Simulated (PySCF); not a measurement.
# Finite-field polarisability of Cu⁺ (copper, charge +1)

[Ar] 3d10, closed-shell 1S. Calculation: PySCF 2.14, in aug-cc-pVDZ-PP with ECP10MDF (5s5p4d2f, 54 functions); scalar relativity through the core potential. Frozen: 3s2 3p6. Energy changes in a uniform field (μhartree):

```tsv
axis	F (au)	HF	MP2	CCSD	CCSD(T)
x	0.0069	-99.794	-136.656	-121.501	-128.891
x	0.0138	-399.638	-547.806	-487.029	-516.761
```

Derive α along x at CCSD(T) from the two fields.

With ΔE = −αF²/2 − γF⁴/24, α = −(16 ΔE(F) − ΔE(2F))/(6F²) = 5.410 bohr³.

And the mean polarisability at each level?

HF 4.191, MP2 5.737, CCSD 5.100, CCSD(T) 5.410 bohr³.

A double-zeta set is small for polarisabilities.
